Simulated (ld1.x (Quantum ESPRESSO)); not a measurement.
**BP86 TM dataset for plutonium, scalar-relativistic all-electron reference.**

ld1.x (Quantum ESPRESSO) 7.5 input, shortened:

```
&input
   title='Pu', zed=94., rel=1, dft='BP', iswitch=3,
   config='[Rn] 5f6 6d0 7s2 7p0'
 /
 &inputp
   pseudotype=2, tm=.true., lloc=2,
   nlcc=.true., rcore=0.85
 /
4
7S  1  0   2.00   0.00  3.98  3.98  0.0
7P  2  1   0.00   0.00  4.20  4.20  0.0
5F  4  3   6.00   0.00  1.40  1.40  0.0
6D  3  2   0.00   0.00  3.70  3.70  0.0
 &test
   configts(1)='5f6 6d0 7s2 7p0'
 /
```

Poles of the logarithmic derivatives, all-electron (AE) and pseudo (PS). Narrow ghost or core levels that the grid stepped over were put in at their known energies. s: poles at 0.2, 3.0 (AE) and -0.6, 0.2, 2.7 (PS) Ry. p: poles at -1.6, 0.9, 4.1 (AE) and 0.2, 1.1, 3.8 (PS) Ry. d: poles at 0.1, 2.2 (AE) and 0.1, 2.2 (PS) Ry. f: poles at -0.1, 1.6, 4.2 (AE) and -0.1, 1.6, 4.6 (PS) Ry. Test radius 4.54 bohr.

* Cutoffs needed: 120 Ry and 140 Ry (the cutoffs (Ry, on a coarse ladder) from which the occupation-weighted sum of valence levels, in a spherical-Bessel basis at the reference potential, stays within 10 and 1 mRy of its value at 400 Ry)
* Ghost test: ghost state, extra bound levels that the all-electron valence spectrum of the same l lacks: s at -8.1 eV; a true bound ghost makes a file unfit for plane-wave use (spherical-Bessel basis up to 400 Ry, 20 bohr box)
* Largest excitation error: -968 meV (all-electron minus pseudo) for 5f5 6d0 7s0 7p0, out of 7 test configurations

Run time: the run behind this took 2.8 s on one thread (processor not recorded).
